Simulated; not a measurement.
Nudged elastic band run: F4H2OZr

Input:

```yaml
crystal:
  periodic: [false, false, false]
  atoms:
    - { symbol: Zr, position_ang: [0.004888, 0.065866, 0.014299] }
    - { symbol: F, position_ang: [0.291035, 0.080767, 1.922524] }
    - { symbol: F, position_ang: [1.81517, -0.092934, -0.577771] }
    - { symbol: F, position_ang: [-0.53582, 1.741959, -0.731358] }
    - { symbol: F, position_ang: [-0.755623, -1.482278, -0.848807] }
    - { symbol: O, position_ang: [-2.181971, -0.081466, 0.936109] }
    - { symbol: H, position_ang: [-2.759929, -0.785416, 0.604683] }
    - { symbol: H, position_ang: [-2.244449, -0.076197, 1.90322] }
basis:
  gaussian: { orbitals: def2-SVP }
hamiltonian:
  xc: b3lyp
  dispersion: d4
neb:
  order_check: false
  images: 7
  f_tol: 0.05
  max_iterations: 60
  final_atoms:
    - { symbol: Zr, position_ang: [-0.35608295, -0.01149872, -0.21746651] }
    - { symbol: F, position_ang: [-0.40015005, 0.79478275, 2.00705988] }
    - { symbol: F, position_ang: [1.3712468, -0.71713522, 0.18382546] }
    - { symbol: F, position_ang: [-0.36253275, 1.81586328, -0.76840821] }
    - { symbol: F, position_ang: [-0.8325936, -0.93687925, -1.81467084] }
    - { symbol: O, position_ang: [-1.89274801, -0.62944417, 0.94127976] }
    - { symbol: H, position_ang: [-2.67828384, -1.1833767, 0.88480648] }
    - { symbol: H, position_ang: [-1.2155546, 0.23798903, 2.00647298] }
  initial_path:
    images:
      - { positions_ang: [[0.004888, 0.065866, 0.014299], [0.291035, 0.080767, 1.922524], [1.81517, -0.092934, -0.577771], [-0.53582, 1.741959, -0.731358], [-0.755623, -1.482278, -0.848807], [-2.181971, -0.081466, 0.936109], [-2.759929, -0.785416, 0.604683], [-2.244449, -0.076197, 1.90322]] }
      - { positions_ang: [[0.00463449, 0.04943106, 0.01266692], [0.2138459, 0.05779656, 2.02630388], [1.83062744, -0.06993909, -0.59188042], [-0.63160445, 1.71174737, -0.71159303], [-0.7982643, -1.51426887, -0.80359413], [-2.19949077, -0.06068597, 0.88563398], [-2.76825633, -0.74507103, 0.49219794], [-2.01819098, -0.05870903, 1.91316386]] }
      - { positions_ang: [[0.00438098, 0.03299611, 0.01103485], [0.1366568, 0.03482612, 2.13008375], [1.84608487, -0.04694418, -0.60598985], [-0.72738889, 1.68153574, -0.69182806], [-0.8409056, -1.54625975, -0.75838126], [-2.21701054, -0.03990594, 0.83515897], [-2.77658366, -0.70472606, 0.37971287], [-1.79193296, -0.04122105, 1.92310773]] }
      - { positions_ang: [[0.00412747, 0.01656117, 0.00940277], [0.0594677, 0.01185569, 2.23386363], [1.86154231, -0.02394927, -0.62009927], [-0.82317334, 1.65132411, -0.6720631], [-0.8835469, -1.57825062, -0.71316839], [-2.23453031, -0.01912591, 0.78468395], [-2.78491099, -0.66438109, 0.26722781], [-1.56567494, -0.02373308, 1.93305159]] }
      - { positions_ang: [[0.00387396, 0.00012623, 0.0077707], [-0.01772139, -0.01111475, 2.3376435], [1.87699974, -0.00095436, -0.6342087], [-0.91895779, 1.62111249, -0.65229813], [-0.9261882, -1.61024149, -0.66795552], [-2.25205007, 0.00165411, 0.73420894], [-2.79323832, -0.62403612, 0.15474274], [-1.33941692, -0.0062451, 1.94299546]] }
      - { positions_ang: [[-0.08611527, -0.00278001, -0.0485386], [-0.11332856, 0.19035962, 2.2549976], [1.75056151, -0.17999957, -0.42970016], [-0.77985153, 1.66980018, -0.68132565], [-0.90278955, -1.44190093, -0.95463435], [-2.16222456, -0.15612046, 0.78597664], [-2.7644997, -0.76387127, 0.33725868], [-1.30845134, 0.05481343, 1.95886484]] }
      - { positions_ang: [[-0.17610449, -0.00568625, -0.10484791], [-0.20893572, 0.391834, 2.17235169], [1.62412327, -0.35904479, -0.22519162], [-0.64074527, 1.71848788, -0.71035317], [-0.8793909, -1.27356037, -1.24131318], [-2.07239904, -0.31389503, 0.83774435], [-2.73576108, -0.90370641, 0.51977461], [-1.27748576, 0.11587196, 1.97473422]] }
      - { positions_ang: [[-0.26609372, -0.00859248, -0.16115721], [-0.30454289, 0.59330838, 2.08970579], [1.49768504, -0.53809, -0.02068308], [-0.50163901, 1.76717558, -0.73938069], [-0.85599225, -1.10521981, -1.52799201], [-1.98257352, -0.4716696, 0.88951206], [-2.70702246, -1.04354156, 0.70229054], [-1.24652018, 0.1769305, 1.9906036]] }
      - { positions_ang: [[-0.35608295, -0.01149872, -0.21746651], [-0.40015005, 0.79478275, 2.00705988], [1.3712468, -0.71713522, 0.18382546], [-0.36253275, 1.81586328, -0.76840821], [-0.8325936, -0.93687925, -1.81467084], [-1.89274801, -0.62944417, 0.94127976], [-2.67828384, -1.1833767, 0.88480648], [-1.2155546, 0.23798903, 2.00647298]] }
```

Command:

```bash
$ dft run input.yaml --threads 2 --pin off --max-ram 3072MiB --backend cpu --events-out ev --progress --plain --runs-dir out
```

Output, in part (warnings, iteration lines, the closing report on the highest movable image, with atoms numbered from 0):

```
NEB end point (image 0): max|allowed force component| = 2.059e-2 eV/Å (the criterion of neb.relax_end_points is 1.000e-2)
NEB end point (image 8): max|allowed force component| = 1.474e-2 eV/Å (the criterion of neb.relax_end_points is 1.000e-2)
NEB iter   1: max|band force component| = 4.135e0 eV/Å  barrier→ = 3.8233 eV  barrier← = 3.0416 eV  Δτ_max = 0.2000 Å  (254 SCF iters)
NEB iter   2: max|band force component| = 2.289e0 eV/Å  barrier→ = 1.7151 eV  barrier← = 0.9334 eV  Δτ_max = 0.1991 Å  (237 SCF iters)
NEB iter   3: max|band force component| = 3.985e0 eV/Å  barrier→ = 1.2734 eV  barrier← = 0.4917 eV  Δτ_max = 0.0998 Å  (229 SCF iters)
NEB iter   4: max|band force component| = 1.634e0 eV/Å  barrier→ = 0.9738 eV  barrier← = 0.1921 eV  Δτ_max = 0.1988 Å  (212 SCF iters)
NEB iter   5: max|band force component| = 2.093e0 eV/Å  barrier→ = 0.8618 eV  barrier← = 0.0802 eV  Δτ_max = 0.1005 Å  (224 SCF iters)
NEB iter   6: max|band force component| = 9.453e-1 eV/Å  barrier→ = 0.8260 eV  barrier← = 0.0444 eV  Δτ_max = 0.2000 Å  (208 SCF iters)
NEB iter   7: max|band force component| = 2.998e0 eV/Å  barrier→ = 0.8159 eV  barrier← = 0.0342 eV  Δτ_max = 0.0997 Å  (226 SCF iters)
NEB iter   8: max|band force component| = 8.216e-1 eV/Å  barrier→ = 0.8084 eV  barrier← = 0.0267 eV  Δτ_max = 0.1957 Å  (209 SCF iters)
NEB iter   9: max|band force component| = 8.728e-1 eV/Å  barrier→ = 0.8008 eV  barrier← = 0.0191 eV  Δτ_max = 0.0984 Å  (224 SCF iters)
NEB iter  10: max|band force component| = 4.844e-1 eV/Å  barrier→ = 0.8000 eV  barrier← = 0.0183 eV  CI = image 7  Δτ_max = 0.1002 Å  (201 SCF iters)
NEB iter  11: max|band force component| = 2.992e-1 eV/Å  barrier→ = 0.8019 eV  barrier← = 0.0202 eV  CI = image 7  Δτ_max = 0.1000 Å  (208 SCF iters)
NEB iter  12: max|band force component| = 2.392e-1 eV/Å  barrier→ = 0.8016 eV  barrier← = 0.0199 eV  CI = image 7  Δτ_max = 0.0998 Å  (208 SCF iters)
NEB iter  13: max|band force component| = 1.888e-1 eV/Å  barrier→ = 0.8036 eV  barrier← = 0.0219 eV  CI = image 7  Δτ_max = 0.0983 Å  (210 SCF iters)
NEB iter  14: max|band force component| = 8.277e-2 eV/Å  barrier→ = 0.8008 eV  barrier← = 0.0191 eV  CI = image 7  Δτ_max = 0.1531 Å  (209 SCF iters)
NEB iter  15: max|band force component| = 1.957e-1 eV/Å  barrier→ = 0.8008 eV  barrier← = 0.0192 eV  CI = image 7  Δτ_max = 0.0744 Å  (213 SCF iters)
NEB iter  16: max|band force component| = 1.295e-1 eV/Å  barrier→ = 0.8007 eV  barrier← = 0.0190 eV  CI = image 7  Δτ_max = 0.0527 Å  (216 SCF iters)
NEB iter  17: max|band force component| = 6.121e-2 eV/Å  barrier→ = 0.8006 eV  barrier← = 0.0189 eV  CI = image 7  Δτ_max = 0.0757 Å  (202 SCF iters)
NEB iter  18: max|band force component| = 5.955e-2 eV/Å  barrier→ = 0.8006 eV  barrier← = 0.0189 eV  CI = image 7  Δτ_max = 0.0571 Å  (203 SCF iters)
NEB iter  19: max|band force component| = 4.575e-2 eV/Å  barrier→ = 0.8006 eV  barrier← = 0.0189 eV  CI = image 7  Δτ_max = 0.0000 Å  (405 SCF iters)
Total energy: -14227.35964571 eV, -522.8458233290 hartree
Atom 0 at    -0.305772     0.043335    -0.175618 Å, force    -0.000756    -0.000288    -0.001189 eV/Å
Atom 1 at    -0.430539     0.749666     1.958377 Å, force     0.001065     0.001603     0.000219 eV/Å
Atom 2 at     1.435081    -0.670873     0.122928 Å, force    -0.000274    -0.000010     0.000362 eV/Å
Atom 3 at    -0.296057     1.836704    -0.818445 Å, force     0.000561    -0.000022     0.000131 eV/Å
Atom 4 at    -0.882442    -0.935245    -1.708532 Å, force    -0.000391     0.000864     0.000349 eV/Å
Atom 5 at    -1.897564    -0.609743     0.984938 Å, force     0.001256    -0.004764     0.001557 eV/Å
Atom 6 at    -2.682032    -1.167605     0.972728 Å, force    -0.000727     0.001385    -0.001588 eV/Å
Atom 7 at    -1.307374     0.124061     1.886525 Å, force    -0.000734     0.001231     0.000160 eV/Å
Dipole moment:    -0.595690    -0.291400     0.326727 e Å
```

The run converged. The profile has 2 maxima (images 3, 7) with wells between them (image 4): this band takes more than one step, which may be the mechanism or a detour left from its start path. A vibrational analysis at the climbing image gives one clearly imaginary mode, 331i cm⁻¹: a first-order saddle point. The orbitals stay closed-shell, which can raise the energy where a bond breaks towards radicals; this wasn't checked here.

Final band (atoms are numbered from 1 in the order of the input):

| image | path coordinate (Å) | energy (kJ/mol) | O6–H8 (Å) | F2–H8 (Å) |
| --- | --- | --- | --- | --- |
| 0 | 0.00 | 0.0 | 0.97 | 2.54 |
| 1 | 0.60 | 3.9 | 0.97 | 2.46 |
| 2 | 1.20 | 9.9 | 0.97 | 2.46 |
| 3 | 1.80 | 12.2 | 0.97 | 2.48 |
| 4 | 2.40 | 10.0 | 0.97 | 2.31 |
| 5 | 3.00 | 13.3 | 0.97 | 2.23 |
| 6 | 3.59 | 31.0 | 0.99 | 1.67 |
| 7 | 4.19 | 77.2 | 1.30 | 1.08 |
| 8 | 4.49 | 75.4 | 1.53 | 0.99 |

The run took 8.1 min on 2 threads of Arm Neoverse V1 (shared host), peak memory 0.26 GiB.
